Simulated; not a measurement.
Reaction (ligand exchange at the In–N bond): `O=C=[N][InH2]` + H₂Se → `[SeH][InH2]` + `N=C=O`

Computed with an electronic-structure code on PBE0-D4/def2-TZVP structures; ΔE is electronic, products minus reactants. CBS: MP2 limit from def2 TZ/QZ plus the TZ coupled-cluster correction, frozen cores. This one scheme is used for every species. Elements past krypton have def2 core potentials. For In, Se outer-core shells are correlated without core-valence functions, which leaves a few kJ/mol of doubt a bond. Scalar relativity is left out up to krypton. Each species was taken in one conformer, which may not be the lowest.

| species | CCSD(T)/def2-SVP energy (Eh) |
| --- | --- |
| `O=C=[N][InH2]` | -358.01181 |
| H₂Se | -2400.97103 |
| `[SeH][InH2]` | -2590.87592 |
| `N=C=O` | -168.12064 |

(1) Work out ΔE.

Largest T1 diagnostic among the species: 0.018.

Results:

(1) ΔE = (-2590.87592) + (-168.12064) − (-358.01181) − (-2400.97103) = -0.01372 Eh = -36.0 kJ/mol. CCSD(T)/CBS gives -40.5 kJ/mol.

In def2-TZVPP, CCSD(T) changes the Hartree–Fock value by −3.2 kJ/mol (the triples alone add −1.1 kJ/mol) and MP2 changes it by −4.8 kJ/mol. At CCSD(T), def2-SVP lies +4.5 kJ/mol from the extrapolated value and def2-TZVPP +3.8 kJ/mol.

Wall times of runs on species here (3 to 6 atoms): CCSD(T)/def2-SVP single point (4 runs), 0.51 to 4.3 s each; PBE0-D4/def2-TZVP vibrational analysis (4 runs), 4.5 to 98 s each. They ran on 2 to 4 threads of AMD EPYC 7R13 or Intel Xeon 6975P-C (where recorded). Some hosts were shared with other jobs. The program was a development build.
